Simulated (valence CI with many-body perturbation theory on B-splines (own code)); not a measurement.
**Which ion has this spectrum?**

A relativistic CI+MBPT calculation for an atom or ion with 73 electrons gives these levels (cm⁻¹):

| J | Parity | E | g |
| --- | --- | --- | --- |
| 5/2 | even | 0 | 1.23 |
| 5/2 | even | 358141 | 1.32 |
| 7/2 | even | 389559 | 1.18 |
| 3/2 | even | 394201 | 1.12 |
| 11/2 | even | 397725 | 1.09 |
| 9/2 | even | 410425 | 1.13 |
| 5/2 | even | 420382 | 1.12 |
| 7/2 | even | 431360 | 1.06 |
| 1/2 | even | 432721 | 1.70 |
| 3/2 | even | 482611 | 0.81 |
| 5/2 | even | 743899 | 1.35 |
| 7/2 | even | 769898 | 1.21 |
| 11/2 | even | 775125 | 1.10 |
| 9/2 | even | 778482 | 1.15 |

The energies are calculated, and their last digits are not significant.

(1) Which is it?
A. Fl41+
B. Ts44+
C. Lv43+
D. Mc42+

## Answers

(1) C. Lv43+, ground level (5d3/2^4 5d5/2) J=5/2.

Time and hardware: the calculation behind this took 4.8 min on one thread of Arm Neoverse V1. The host was shared with other jobs.
